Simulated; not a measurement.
`CC[SiH2]N` + H–F → `CC[SiH2]F` + NH₃ at 700 K and 1 bar (ligand exchange at the Si–N bond).

Calculated with an electronic-structure code (gas phase, PBE0-D4/def2-TZVP geometries, no zero-point term in ΔE). CCSD(T)/CBS adds triple-zeta CCSD(T) − MP2 to the extrapolated MP2 energy (def2 sets, frozen cores). This one scheme is used for every species. Each species was taken in one conformer, which may not be the lowest.

```
    species  CCSD(T)/CBS energy (Eh)  H − E (kJ/mol)  S (J/(mol·K))
`CC[SiH2]N`               -425.33899           367.6          463.7
        H–F               -100.39570            45.2          198.5
`CC[SiH2]F`               -469.26003           295.3          427.7
        NH₃                -56.50880           116.9          226.5
```

H − E and S are ideal-gas, rigid-rotor, harmonic terms from PBE0-D4/def2-TZVP, for one conformer and one mirror image of each species. 1 Eh = 2625.50 kJ/mol, R = 8.31446 J/(mol·K).

Task: By hand: ΔE, ΔH, ΔS and ΔG.

Result: ΔE = (-469.26003) + (-56.50880) − (-425.33899) − (-100.39570) = -0.03414 Eh = -89.6 kJ/mol. Δ(H − E) = 295.3 + 116.9 − 367.6 − 45.2 = -0.6, so ΔH = -90.2 kJ/mol. ΔS = 427.7 + 226.5 − 463.7 − 198.5 = -8.0 J/(mol·K). ΔG = -90.2 − 700 × (-8.0)/1000 = -84.6 kJ/mol.

Task: By hand: the equilibrium constant, and the temperature at which ΔG would vanish if ΔH and ΔS stayed fixed.

Result: log₁₀ K = −ΔG/(RT ln 10) = 6.3. ΔG = 0 at ΔH/ΔS = 11275 K, far beyond where these terms or the molecules hold.

The number of gas molecules stays the same, so ΔS is small and ΔH decides. A doubt of 5 kJ/mol in ΔE shifts log₁₀ K by 0.4 here. Other conformers and mirror images would add mixing entropy, several J/(mol·K) or more a flexible species. These are equilibria of isolated gas molecules and say nothing of rates. Largest T1 diagnostic: 0.010 (customary marks: 0.02 for closed shells, 0.045 for open ones).

Wall times of runs on species here (2 to 13 atoms): PBE0-D4/def2-TZVP relaxation (4 runs), 0.76 to 25 s each on 2 to 4 threads, plus one NVIDIA H100 GPU for one of the runs; PBE0-D4/def2-TZVP vibrational analysis (4 runs), 1.2 s to 2.2 min each on 2 to 4 threads, plus one NVIDIA H100 GPU for one of the runs. They ran on AMD EPYC 7R13 or Arm Neoverse V1 (where recorded). Some hosts and some GPUs were shared, and the program was a development build.
